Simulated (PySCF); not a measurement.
Level of theory: PBE0-D4/def2-TZVP in PySCF. Gas-phase values, no solvent. One relaxed conformer stands for a flexible species; it need not be the lowest. Delta-SCF ions had no search for a lower state. Excitations are Tamm–Dancoff values on a coarser integration grid. The basis has no diffuse functions, so Rydberg states are missing or too high.

Reference species (SMILES): `NC1CC1` (neutral, multiplicity 1).

The T1 excitation (TDA) comes out as 6.33 eV and the vertical ionisation energy (Delta-SCF) is 9.24 eV. The S1 oscillator strength comes out as 0.014. The S1–T1 gap (TDA) is 0.37 eV.

Changed species: `C=NCC` (C–N–C–C torsion 122°).

Problem. What does the change do to the T1 excitation (TDA), vertical ionisation energy (Delta-SCF), S1 oscillator strength and S1–T1 gap (TDA)?

Solution. the T1 excitation (TDA) falls by 2.22 eV, to 4.11 eV; the vertical ionisation energy (Delta-SCF) goes up by 0.35 eV, to 9.59 eV; the S1 oscillator strength decreases by 0.012, to 0.002; the S1–T1 gap (TDA) rises by 0.56 eV, to 0.93 eV.
